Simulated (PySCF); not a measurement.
Correlation energy of F²⁺ (fluorine, charge +2)

[He] 2s1 2p3 3s1, high-spin 6S determinant (an excited configuration). Calculation: PySCF 2.14, in dyall-acv3z (15s9p4d2f, 76 functions); the spin-free X2C one-electron Hamiltonian (Gaussian nucleus). Frozen: nothing; 7 electrons correlated; the 5 highest virtual orbitals of each spin left out.

| level | correlation energy (mhartree) |
| --- | --- |
| CCSD | -95.68 |
| (T) | -0.24 |
| CCSD(T) | -95.92 |

Diagnostics: T1 = 0.0026, D1 = 0.0092, largest double amplitude 0.012.

Q: Is a single reference adequate?

A: Yes: T1 lies below 0.03 and no double amplitude reaches 0.07.
